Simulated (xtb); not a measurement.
xtb input (GFN2-xTB):

```bash
xtb mol.xyz --gfn 2 --sp --chrg 0 --uhf 1
```
mol.xyz:
```
5

Sc     0.27481377    -0.10347922     0.27052579
O      0.94161406     0.30633831    -1.41932257
H      0.99024011     0.56062880    -2.33921172
O     -1.48255231    -0.10265176     0.88682468
H     -2.43382323    -0.01705759     0.91815310
```

End of the output:

```
         :::::::::::::::::::::::::::::::::::::::::::::::::::::
         ::                     SUMMARY                     ::
         :::::::::::::::::::::::::::::::::::::::::::::::::::::
         :: total energy             -10.128068776926 Eh    ::
         :: gradient norm              0.031333954684 Eh/a0 ::
         :: HOMO-LUMO gap              0.787596129410 eV    ::
         ::.................................................::
         :: SCC energy               -10.179634431544 Eh    ::
         :: -> isotropic ES            0.115368110346 Eh    ::
         :: -> anisotropic ES          0.002630732613 Eh    ::
         :: -> anisotropic XC         -0.003109230005 Eh    ::
         :: -> dispersion             -0.001587025445 Eh    ::
         :: repulsion energy           0.051565654618 Eh    ::
         :: add. restraining           0.000000000000 Eh    ::
         :: total charge              -0.000000000001 e     ::
         :::::::::::::::::::::::::::::::::::::::::::::::::::::

           -------------------------------------------------
          |                Property Printout                |
           -------------------------------------------------

    * Orbital Energies and Occupations

         #    Occupation            Energy/Eh            Energy/eV
      -------------------------------------------------------------
         1        2.0000           -0.6622423             -18.0205
         2        2.0000           -0.6584353             -17.9169
         3        2.0000           -0.5327925             -14.4980
         4        2.0000           -0.5061257             -13.7724
         5        2.0000           -0.4279450             -11.6450
         6        2.0000           -0.4199230             -11.4267
         7        2.0000           -0.4000530             -10.8860
         8        2.0000           -0.3994613             -10.8699
         9        1.0000           -0.2865423              -7.7972 (HOMO)
        10        0.0000           -0.2575987              -7.0096 (LUMO)
Note: The following floating-point exceptions are signalling: IEEE_UNDERFLOW_FLAG IEEE_DENORMAL
normal termination of xtb
        11        0.0000           -0.2575409              -7.0080
        12                         -0.2547776              -6.9329
        13                         -0.2492901              -6.7835
        14                         -0.2198233              -5.9817
        15                         -0.0528193              -1.4373
        16                          0.0303923               0.8270
        17                          0.0957324               2.6050
        18                          0.3411084               9.2820
        19                          0.5070311              13.7970
      -------------------------------------------------------------
                  HL-Gap            0.0289436 Eh            0.7876 eV
             Fermi-level           -0.3076999 Eh           -8.3729 eV

     #   Z          covCN         q      C6AA      α(0)
     1  21 Sc       1.414     0.660   273.995    35.167
     2   8 O        1.511    -0.631    26.035     6.881
     3   1 H        0.808     0.300     0.719     1.332
     4   8 O        1.511    -0.631    26.035     6.881
     5   1 H        0.808     0.300     0.719     1.332

 Mol. C6AA /au·bohr⁶  :        771.891206
 Mol. C8AA /au·bohr⁸  :      56295.291334
 Mol. α(0) /au        :         51.592937

Wiberg/Mayer (AO) data.
largest (>0.10) Wiberg bond orders for each atom

 ---------------------------------------------------------------------------
     #   Z sym  total        # sym  WBO       # sym  WBO       # sym  WBO
 ---------------------------------------------------------------------------
     1  21 Sc   2.226 --     2 O    1.078     4 O    1.078
     2   8 O    2.003 --     1 Sc   1.078     3 H    0.870
     3   1 H    0.910 --     2 O    0.870
     4   8 O    2.003 --     1 Sc   1.078     5 H    0.870
     5   1 H    0.910 --     4 O    0.870
 ---------------------------------------------------------------------------

Topologies differ in total number of bonds
Writing topology from bond orders to xtbtopo.mol

molecular dipole:
                 x           y           z       tot (Debye)
 q only:        0.168      -0.063       0.165
   full:        0.089      -0.033       0.087       0.327
molecular quadrupole (traceless):
                xx          xy          yy          xz          yz          zz
 q only:        0.255      -0.629      -0.512       1.895      -0.459       0.257
  q+dip:        0.748      -0.627      -1.388       1.374      -0.787       0.640
   full:        0.069      -0.782      -0.195       2.616      -0.404       0.126

           -------------------------------------------------
          | TOTAL ENERGY              -10.128068776926 Eh   |
          | GRADIENT NORM               0.031333954684 Eh/α |
          | HOMO-LUMO GAP               0.787596129410 eV   |
           -------------------------------------------------

------------------------------------------------------------------------
------------------------------------------------------------------------
 total:
 SCF:
```
